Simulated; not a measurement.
Reactions of C₅H₅ClF₄O₃Ti (`CC1=CC(C(F)(F)F)=[O+][Ti-]([OH])([F])([Cl])[O]1`).

Gas-phase electronic energies from the program, PBE0-D4/def2-TZVP geometries. CCSD(T)/CBS adds triple-zeta CCSD(T) − MP2 to the extrapolated MP2 energy (def2 sets, frozen cores). This one scheme is used for every species. Functionals use def2-TZVPP. def2 core potentials past Kr. For In, Ti outer-core shells are correlated without core-valence functions, which leaves a few kJ/mol of doubt a bond. Scalar relativity is left out up to krypton. One conformer a species, not always the lowest.

```json
{"reaction": "`CC1=CC(C(F)(F)F)=[O+][Ti-]([OH])([F])([Cl])[O]1` + HCl → `CC1=CC(C(F)(F)F)=[O+][Ti-]([OH])([Cl])([Cl])[O]1` + H–F", "PBE-D4 (eV)": "0.27"}
{"reaction": "`CC1=CC(C(F)(F)F)=[O+][Ti-]([OH])([F])([Cl])[O]1` + `[CH3][In]([CH3])[OH]` → `CC1=CC(C(F)(F)F)=[O+][In-]([CH3])([CH3])[O]1` + `[OH][Ti]([OH])([F])[Cl]`", "PBE-D4 (eV)": "-0.69"}
{"reaction": "`CC1=CC(C(F)(F)F)=[O+][Ti-]([OH])([F])([Cl])[O]1` + H–F → `CC1=CC(C(F)(F)F)=[O+][Ti-]([F])([F])([Cl])[O]1` + H₂O", "PBE-D4 (eV)": "-0.46"}
{"reaction": "`CC1=CC(C(F)(F)F)=[O+][Ti-]([OH])([F])([Cl])[O]1` + H–F → `CC1=CC(C(F)(F)F)=[O+][Ti-]([OH])([F])([F])[O]1` + HCl", "PBE-D4 (eV)": "-0.21"}
{"reaction": "`CC1=CC(C(F)(F)F)=[O+][Ti-]([OH])([F])([Cl])[O]1` + `[OH][Ti]([OH])([OH])[F]` → `CC1=CC(C(F)(F)F)=[O+][Ti-]([OH])([OH])([F])[O]1` + `[OH][Ti]([OH])([F])[Cl]`", "PBE-D4 (eV)": "-0.06"}
{"reaction": "`CC1=CC(C(F)(F)F)=[O+][Ti-]([OH])([F])([Cl])[O]1` + HCl → `CC1=CC(C(F)(F)F)=[O+][Ti-]([F])([Cl])([Cl])[O]1` + H₂O", "PBE-D4 (eV)": "-0.17"}
{"reaction": "`CC1=CC(C(F)(F)F)=[O+][Ti-]([OH])([F])([Cl])[O]1` + H₂O → `CC1=CC(C(F)(F)F)=[O+][Ti-]([OH])([OH])([F])[O]1` + HCl", "PBE-D4 (eV)": "0.29"}
```

Problem. Give the CCSD(T)/CBS values in the same order. (Estimate.)

Solution. Computed: 0.18, -0.71, -0.37, -0.13, -0.05, -0.13, 0.31 eV.

Largest T1 diagnostic: 0.024, for `[OH][Ti]([OH])([F])[Cl]`.

Wall-clock times of runs on species here (2 to 23 atoms): PBE0-D4/def2-TZVPP single point (13 runs), 0.15 to 7 s each on 2 to 11 threads, plus one NVIDIA H100 GPU for 7 of the runs; PBE-D4/def2-TZVPP single point (13 runs), 0.2 to 7 s each on 2 to 11 threads, plus one NVIDIA H100 GPU for 7 of the runs; PBE0-D4/def2-TZVP vibrational analysis (6 runs), 0.8 s to 2.2 min each on 2 to 4 threads; CCSD(T)/def2-TZVPP single point (13 runs), 0.25 s to 4.7 min each on 2 to 11 threads, plus one NVIDIA H100 GPU for 7 of the runs. They ran on AMD EPYC 7R13 or Arm Neoverse V1 (where recorded). Some hosts were shared, and the program was a development build.
